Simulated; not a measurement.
Z-matrix (Å, degrees):
```
C
N 1 1.418
H 1 1.096 2 110.4
H 1 1.096 2 111.9 3 120.8
H 1 1.096 2 110.3 3 -118.9
Mo 2 1.729 1 158.4 3 -115.3
O 6 1.884 2 108.4 1 -121.6
N 6 1.728 2 109.3 1 -3.5
O 6 1.908 2 107.6 1 115.0
C 7 1.399 6 133.3 2 -6.0
C 8 1.417 6 161.5 2 -7.1
H 9 0.959 6 118.6 2 -136.8
H 10 1.096 7 111.9 6 -14.8
H 10 1.095 7 109.2 6 -134.9
H 10 1.096 7 110.1 6 106.3
H 11 1.096 8 111.8 6 9.8
H 11 1.096 8 110.6 6 -111.0
H 11 1.096 8 110.3 6 130.0
```

Charge 0, multiplicity 1. Mo takes the def2 core potential.

Problem. List the r2SCAN/def2-TZVPP orbital energies in eV (the Gaussian-basis code of the program). (Best estimate.)

Solution. Computed: Occupied: -515.66, -515.45, -385.08, -385.04, -274.15, -273.86, -273.85, -69.84, -43.16, -42.98, -42.85, -25.89, -25.19, -21.96, -21.86, -17.23, -16.25, -16.15, -12.27, -11.86, -11.41, -11.28, -11.16, -11.09, -10.99, -10.94, -10.87, -10.58, -8.75, -8.51, -7.82, -7.09, -6.82, -6.38, -6.11, -5.71. Lowest empty: -1.38, -1.22, -0.68, -0.40, 0.15, 0.51, 1.07, 1.32.
